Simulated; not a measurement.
Total energies of Pt(allyl)Cl(PH3) (C3H8ClPPt) from the program at PBE-D4/def2-TZVP, gas phase (1 Eh = 27.2114 eV = 2625.5 kJ/mol). The reference geometry is relaxed at B3LYP-D4/def2-SVP.

```
atom   x (Å)   y (Å)   z (Å)
 Pt1  -0.047  -0.283   0.459
  C2  -1.484   1.312   0.881
  C3  -1.338   1.129  -0.517
  C4  -0.038   1.222  -1.093
  H5  -0.871   2.051   1.410
  H6  -2.428   1.046   1.361
  H7  -2.151   0.667  -1.088
  H8   0.660   1.992  -0.741
  H9   0.089   0.929  -2.139
Cl10  -0.194  -1.541   2.480
 P11   1.595  -1.788  -0.148
 H12   1.225  -3.154  -0.147
 H13   2.735  -1.854   0.689
 H14   2.248  -1.726  -1.408
```

```tsv
state	geometry	energy (Eh)
charge 0 singlet	reference	-1039.72739
charge 1 doublet	reference	-1039.42425
charge 1 doublet	relaxed at B3LYP-D4/def2-SVP	-1039.43493
charge 0 triplet	relaxed at B3LYP-D4/def2-SVP	-1039.64676
free Pt atom (triplet)	–	-119.30159
free C atom (triplet)	–	-37.79597
free H atom (doublet)	–	-0.49962
free Cl atom (doublet)	–	-459.95840
free P atom (quartet)	–	-341.10299
```

In the def2 sets Pt takes a core potential; there is no spin–orbit coupling.

**Question.** Work out the vertical ionisation energy to the doublet.

**Answer.** E(charge 1 doublet) − E(charge 0 singlet) = -1039.42425 − (-1039.72739) = 0.30314 Eh = 8.25 eV. For comparison, −ε of the highest occupied level is 5.39 eV at this level, 2.86 eV less.

**Question.** How much does the charge 1 doublet relax, and what is the adiabatic ionisation energy?

**Answer.** Relaxation: -1039.42425 − (-1039.43493) = 0.01068 Eh = 0.29 eV. Adiabatic ionisation energy: 0.29246 Eh = 7.96 eV, without zero-point energy. 

**Question.** Which of the charge 0 states is lowest, and how far above it are the others?

**Answer.** The singlet. triplet: -1039.64676 − (-1039.72739) = 0.08063 Eh = 211.7 kJ/mol. The triplet differs in its bonds from the reference.

**Question.** What is the binding energy per atom against free atoms?

**Answer.** Atoms: 1 × (-119.30159) + 3 × (-37.79597) + 8 × (-0.49962) + 1 × (-459.95840) + 1 × (-341.10299) = -1037.74785 Eh. Binding: -1037.74785 − (-1039.72739) = 1.97954 Eh = 53.87 eV, or 3.85 eV for each of 14 atoms (no zero-point energy, no counterpoise term).

Timing: 4 timed runs behind this (PBE-D4/def2-TZVP single point; inputs of 14 atoms) needed 6 to 20 s of wall time each, on 4 threads of Arm Neoverse N1. Launch command: `dft run in.yaml --threads 4 --pin off --events-out ev --progress --plain --max-ram 8704MiB`. The hosts were shared, so the times are rough. The program was a development build.
